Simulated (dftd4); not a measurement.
C2H6BF3O, triplet, at the geometry of the source list (a higher spin typed on purpose: for a closed-shell molecule this is an excited state); D4 for b3lyp run with dftd4.

Input for dftd4:
```
$ dftd4 mol.xyz --func b3lyp --charge 0 --json dftd4.json --noedisp --property

# file mol.xyz
13

B     -0.84490000    -0.56930000     1.19510000
F     -0.12640000     0.22900000     2.01150000
F     -0.59430000    -1.87640000     1.32960000
F     -2.13210000    -0.22540000     1.07980000
C      1.11390000    -0.68050000    -0.54940000
O     -0.21590000    -0.20410000    -0.36920000
C     -0.34680000     1.18180000    -0.66980000
H      1.80810000    -0.16810000     0.12210000
H      1.10740000    -1.74470000    -0.32300000
H      1.40880000    -0.52090000    -1.58830000
H     -0.10490000     1.34040000    -1.72240000
H      0.31000000     1.78400000    -0.03640000
H     -1.38290000     1.45430000    -0.47960000
```

Problem. What does dftd4 print? Leave out banner, timings and long lists.

Solution. 
```
                    ____  _____ _____     ____  _  _
      -------------|  _ \|  ___|_   _|---|  _ \| || |------------
     |             | | | | |_    | | ___ | | | | || |_           |
     |             | |_| |  _|   | ||___|| |_| |__   _|          |
     |             |____/|_|     |_|     |____/   |_|            |
     |             ===================================           |
     |            E. Caldeweyher, S. Ehlert & S. Grimme          |
     |          Mulliken Center for Theoretical Chemistry        |
     |                    University of Bonn                     |
      -----------------------------------------------------------

Rational (Becke-Johnson) damping: b3lyp-D4-ATM
---------------------
  s6         1.0000
  s8         2.0293
  s9         1.0000
  a1         0.4087
  a2         4.5381
 alp        16.0000
--------------------

Atomic data, radii in Ångström:
------------------------------------------------------
   Z          R(cov)      r4/r2   hardness         EN
------------------------------------------------------
   5 B        1.0267     1.9286     0.3395     2.0400
   9 F        0.8533     1.2638     0.6693     3.9800
   6 C        1.0000     1.6431     0.4220     2.5500
   8 O        0.8400     1.3725     0.5869     3.4400
   1 H        0.4267     1.0622     0.4726     2.2000
------------------------------------------------------

Atomic reference systems (in atomic units):
----------------------------------------------------------------------------
   Z        #      CN     q+Z       C6(AA)   #      CN     q+Z       C6(AA)
----------------------------------------------------------------------------
   5 B      1  0.0000  5.0000     108.2943   2  0.9302  4.8954      83.5174
            3  1.8632  4.7985      66.2710   4  2.7915  4.7178      46.1170
            5  4.4133  4.6596      44.5254
   9 F      1  0.0000  9.0000       9.7374   2  0.7408  8.7523      11.7796
   6 C      1  0.0000  6.0000      49.3833   2  0.9189  5.8288      52.1688
            3  1.9079  5.8579      35.6972   4  2.8312  5.7775      35.8445
            5  3.7487  5.7435      28.6317   6  2.9183  5.8956      32.2504
            7  0.8556  6.2103      25.6194
   8 O      1  0.0000  8.0000      15.5711   2  0.8042  7.6453      20.8489
            3  1.6112  7.4012      24.8631   4  0.9798  8.0000      14.9880
   1 H      1  0.0000  1.0000       7.6362   2  0.8942  1.0000       3.0374
----------------------------------------------------------------------------

Atomic properties (in atomic units):
----------------------------------------------------------------------------
     #    Z              CN          q      C6(AA)        C8(AA)   alpha(0)
----------------------------------------------------------------------------
     1    5 B        2.7896     0.1401     32.7737     1305.9142     9.3323
     2    9 F        0.7221    -0.1732     11.0191      188.5510     3.8246
     3    9 F        0.7222    -0.1611     10.8979      186.4765     3.8035
     4    9 F        0.7222    -0.1587     10.8748      186.0807     3.7995
     5    6 C        3.6470    -0.1124     25.6675      742.3484     7.3592
     6    8 O        2.3200    -0.1873     16.9577      342.2147     5.5739
     7    6 C        3.6473    -0.1117     25.6517      741.8913     7.3567
     8    1 H        0.9241     0.1261      1.5650       18.9177     1.9563
     9    1 H        0.9248     0.1437      1.4349       17.3456     1.8732
    10    1 H        0.9243     0.1119      1.6805       20.3142     2.0272
    11    1 H        0.9243     0.1123      1.6771       20.2728     2.0252
    12    1 H        0.9241     0.1260      1.5658       18.9278     1.9568
    13    1 H        0.9248     0.1444      1.4301       17.2880     1.8701
----------------------------------------------------------------------------

Molecular properties (in atomic units):
----------------------------------------
 molecular C6                1373.5873
 molecular C8               30540.3188
----------------------------------------

Dispersion energy:      -1.4167405131009E-02 Eh

[Info] JSON dump of results written to 'dftd4.json'
```
